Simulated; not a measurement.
## One elementary step

Start structure (CH9BN2, singlet), relaxed at PBE0-D4/def2-TZVP:

B1  (0.058, 0.669, 0.634)
N2  (0.622, -0.639, 0.211)
C3  (-0.238, -1.789, 0.063)
H4  (0.795, 1.321, 1.350)
H5  (-1.101, 0.652, 1.015)
H6  (0.892, 1.665, -1.175)
N7  (-0.033, 1.610, -0.761)
H8  (1.490, -0.885, 0.659)
H9  (-0.641, -2.175, 1.013)
H10  (-1.101, -1.535, -0.560)
H11  (0.281, -2.614, -0.437)
H12  (-0.374, 2.548, -0.573)
H13  (-0.648, 1.170, -1.438)
(Å)

The step: CH₆BN ([BH2][NH][CH3]) + NH₃ → BNH₄ ([BH2][NH2]) + CH₅N ([CH3][NH2]) (still joined by a long B–N bond); bonds formed: N2–H6; dative contacts that become bonds: B1–N7; bonds broken: H6–N7; bonds weakened to dative contacts: B1–N2. Program: an electronic-structure code. Basis: def2-TZVPP and def2-QZVPP. Cores are frozen in the correlated methods. Extrapolation: Hartree–Fock as exp(−7.88 √X), correlation as X^−2.97. Energies below are by CCSD(T) at an estimated basis limit (MP2 extrapolated from triple and quadruple zeta, plus CCSD(T) − MP2 in triple zeta).

Task: What are the electronic barrier and the energy of the step, from the start structure to the end structure? (Judge from chemistry; the value comes from the calculation.)

Result: Computed: Barrier 0.747 eV; step energy -0.199 eV (downhill); reverse barrier, their difference, 0.946 eV. Barrier and step energy count from the start structure, the reverse barrier from the end structure.

The saddle point: One imaginary mode of 1441i cm⁻¹.
```tsv
pair	start (Å)	saddle (Å)	end (Å)
B1–N7	1.69	1.60	1.49
N2–H6	2.70	1.33	1.02
B1–N2	1.49	1.59	1.67
H6–N7	1.02	1.28	2.67
```

Zero-point energy (harmonic, PBE0-D4): ZPE is 3.166 eV at the start and 3.053 eV at the saddle, so the barrier goes from 0.747 to 0.634 eV.

The T1 diagnostic stays at or below 0.010.

Labels in which every atom is bracketed show which atoms are joined, not bond orders.

For scale, one of the runs: CCSD(T)/def2-TZVPP, 250 basis functions (an equivalent command: `dft run in.yaml --threads 4`). Time: 120 s of wall clock on 4 CPU threads; the host was shared. Peak host memory: 5.6 GiB.
